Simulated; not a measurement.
Ideal-gas functions of CCl₂NSi (`N#C[Si](Cl)Cl`) radical at 600 K and 1 bar, from a frequency run at PBE0-D4/def2-TZVP.

Molar mass 125.01 g/mol, point group Cs (symmetry number 1), electronic degeneracy 2, moments of inertia 211.925, 219.614, 409.245 u Å². Harmonic wavenumbers (cm⁻¹, unscaled): 106, 146, 180, 351, 356, 498, 620, 641, 2310.

Use S(trans) = R[1.5 ln M + 2.5 ln T − 1.1517]; rotational temperatures θ = 24.2544 K / I; S(rot) = R[ln(√π/σ · √(T³/θAθBθC)) + 1.5]; for each mode x = 1.438777 ν̃/T, S = R[x/(eˣ − 1) − ln(1 − e⁻ˣ)] and H = RT x/(eˣ − 1); 1 cm⁻¹ = 0.0119627 kJ/mol; R = 8.31446 J/(mol·K).

Question: By hand: the entropy, in J/(mol·K).

Answer: Translation 183.6. Rotation: θ = 0.1144, 0.1104, 0.0593 K, giving 126.9. Vibration, mode by mode: 19.73, 17.08, 15.36, 9.99, 9.88, 7.32, 5.74, 5.51, 0.21, in all 90.8. Electronic 5.8. Sum 407.1 J/(mol·K).

Question: By hand: H − E and G − E in kJ/mol, counted from the electronic energy.

Answer: Zero-point energy ½ × 5208 × 0.0119627 = 31.2; thermal vibration 25.8; translation, rotation and pV give 4 RT = 20.0. H − E = 77.0 kJ/mol, and G − E = 77.0 − 600 × 407.1/1000 = -167.3 kJ/mol.

Vibration gives 22 % of the entropy, 36.8 J/(mol·K) of it from the modes under 150 cm⁻¹: soft modes count most, and the harmonic formula is weakest for them.

Wall times of runs on this molecule (5 atoms): PBE0-D4/def2-TZVP relaxation, 24 s; PBE0-D4/def2-TZVP vibrational analysis, 63 s. They ran on 4 threads (processor not recorded). The program was a development build.
